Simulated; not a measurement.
Consider the substitution at a C–O bond: `C[O][In]([OH])[O][SiH3]` + `O=C(O)C(F)(F)F` → `COC(=O)C(F)(F)F` + `[OH][In]([OH])[O][SiH3]`.

Isolated molecules relaxed with PBE0-D4/def2-TZVP; ΔE leaves out vibrations. CCSD(T)/CBS adds triple-zeta CCSD(T) − MP2 to the extrapolated MP2 energy (def2 sets, frozen cores). Functionals use def2-TZVPP. B3LYP here is the variant with VWN-RPA as its local correlation; programs differ in this. Elements past krypton have def2 core potentials. For In outer-core shells are correlated without core-valence functions, which leaves a few kJ/mol of doubt a bond. One conformer a species, not always the lowest.

```csv
level,ΔE (kJ/mol)
r2SCAN-D4,-24.5
B3LYP-D4,-22.3
B2PLYP,-26.1
r2SCAN0,-25.1
CAM-B3LYP,-26.4
MP2/def2-SVP,-17.5
CCSD(T)/def2-SVP,-16.1
CCSD(T)/def2-TZVPP,-25.3
```

**Question.** What does CCSD(T)/CBS give? (Best estimate.)

**Answer.** The calculation gave: -26.5 kJ/mol. The listed levels differ from it by 2.0, 4.2, 0.4, 1.4, 0.1, 9.0, 10.4, 1.2 kJ/mol.

Largest T1 diagnostic among the species: 0.016.

At CCSD(T), def2-SVP lies +10.4 kJ/mol from the extrapolated value and def2-TZVPP +1.2 kJ/mol. Leaving LDA and LC-ωPBE aside and taking each functional with its dispersion term where it has one, the values, not all of them listed here, spread over 5.6 kJ/mol, from B2PLYP to revPBE-D4.

CCSD(T)/CBS has its own doubt, a few kJ/mol and more with outer-core shells, so smaller differences from it don't rank the levels.

Wall times of runs on species here (8 to 13 atoms): revPBE-D4/def2-TZVPP single point (4 runs), 1.4 to 8.5 s each on 2 to 4 threads, plus one NVIDIA H100 GPU for one of the runs; CCSD(T)/def2-TZVPP single point (4 runs), 4.8 s to 4.8 min each on 2 to 4 threads, plus one NVIDIA H100 GPU for 2 of the runs. They ran on various AMD EPYC and Arm Neoverse processors (where recorded). Some hosts and some GPUs were shared, and the program was a development build.
